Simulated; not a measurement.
Reactions of C2H9AlSi, SMILES `[CH3][AlH][SiH2]C`.

Computed with an electronic-structure code on PBE0-D4/def2-TZVP structures; ΔE is electronic, products minus reactants. CBS: MP2 limit from def2 TZ/QZ plus the TZ coupled-cluster correction, frozen cores. This one scheme is used for every species. DFT in def2-TZVPP. Triplets are unrestricted, without spin–orbit coupling. def2 core potentials past Kr. For Sb outer-core shells are correlated without core-valence functions, which leaves a few kJ/mol of doubt a bond. Each species was taken in one conformer, which may not be the lowest. Close contacts that the SMILES don't draw, and that count in the energies: Cl···Al 2.46 Å in `C[SiH2][AlH][CH2]Cl`.

```json
{"reaction": "`[CH3][AlH][SiH2]C` + `CN[SiH3]` → `C[SiH2]N(C)[SiH3]` + `[CH3][AlH2]`", "CCSD/CBS(def2) (kJ/mol)": "-60", "PBE0-D4 (kJ/mol)": "-45", "ωB97M-V (kJ/mol)": "-65"}
{"reaction": "`[CH3][AlH][SiH2]C` + ethanol → `CCO[SiH2]C` + `[CH3][AlH2]`", "CCSD/CBS(def2) (kJ/mol)": "-98", "PBE0-D4 (kJ/mol)": "-78", "ωB97M-V (kJ/mol)": "-102"}
{"reaction": "`[CH3][AlH][SiH2]C` → `[CH3][AlH][SiH3]` + `[CH2]` (triplet)", "CCSD/CBS(def2) (kJ/mol)": "458", "PBE0-D4 (kJ/mol)": "467", "ωB97M-V (kJ/mol)": "472"}
{"reaction": "`[CH3][AlH][SiH2]C` + `CS[SiH2]O` → `CO[SiH2]SC` + `[CH3][AlH][SiH3]`", "CCSD/CBS(def2) (kJ/mol)": "87", "PBE0-D4 (kJ/mol)": "86", "ωB97M-V (kJ/mol)": "86"}
{"reaction": "`[CH3][AlH][SiH2]C` + `CCl` → `C[SiH2][AlH][CH2]Cl` + CH₄", "CCSD/CBS(def2) (kJ/mol)": "-18", "PBE0-D4 (kJ/mol)": "-22", "ωB97M-V (kJ/mol)": "-23"}
{"reaction": "`[CH3][AlH][SiH2]C` + H₂O → `C[SiH2][AlH][OH]` + CH₄", "CCSD/CBS(def2) (kJ/mol)": "-150", "PBE0-D4 (kJ/mol)": "-143", "ωB97M-V (kJ/mol)": "-150"}
{"reaction": "`[CH3][AlH][SiH2]C` + `C=N` → `C=N[SiH2]C` + `[CH3][AlH2]`", "CCSD/CBS(def2) (kJ/mol)": "-41", "PBE0-D4 (kJ/mol)": "-28", "ωB97M-V (kJ/mol)": "-47"}
{"reaction": "`[CH3][AlH][SiH2]C` + `BN` → `[CH3][AlH][BH]N` + `C[SiH3]`", "CCSD/CBS(def2) (kJ/mol)": "34", "PBE0-D4 (kJ/mol)": "39", "ωB97M-V (kJ/mol)": "32"}
{"reaction": "`[CH3][AlH][SiH2]C` + `[CH3][AlH][OH]` → `[CH3][AlH][O][SiH2]C` + `[CH3][AlH2]`", "CCSD/CBS(def2) (kJ/mol)": "-119", "PBE0-D4 (kJ/mol)": "-98", "ωB97M-V (kJ/mol)": "-120"}
{"reaction": "`[CH3][AlH][SiH2]C` + stibine → `[CH3][AlH][SiH2][SbH2]` + CH₄", "CCSD/CBS(def2) (kJ/mol)": "-72", "PBE0-D4 (kJ/mol)": "-82", "ωB97M-V (kJ/mol)": "-70"}
```

Task: Give the CCSD(T)/CBS values in the same order. (Best estimate.)

Result: Computed: -60, -95, 469, 88, -22, -148, -40, 34, -115, -79 kJ/mol.

Largest T1 diagnostic: 0.014, for `[SbH3]`.

Wall times of runs on species here (3 to 16 atoms): PBE0-D4/def2-TZVPP single point (24 runs), 0.2 to 12 s each on 2 to 4 threads, plus one NVIDIA H100 GPU for 3 of the runs; B97M-V/def2-TZVPP single point (22 runs), 0.55 to 75 s each on 2 to 4 threads, plus one NVIDIA H100 GPU for 2 of the runs; PBE0-D4/def2-TZVP relaxation (24 runs), 0.8 s to 2.4 min each on 2 to 4 threads, plus one NVIDIA H100 GPU for 3 of the runs; PBE0-D4/def2-TZVP vibrational analysis (22 runs), 0.8 s to 4.4 min each on 2 to 4 threads, plus one NVIDIA H100 GPU for 2 of the runs. They ran on various AMD EPYC, Arm Neoverse and Intel Xeon processors (where recorded). Some hosts and some GPUs were shared, so the times are rough. The program was a development build.
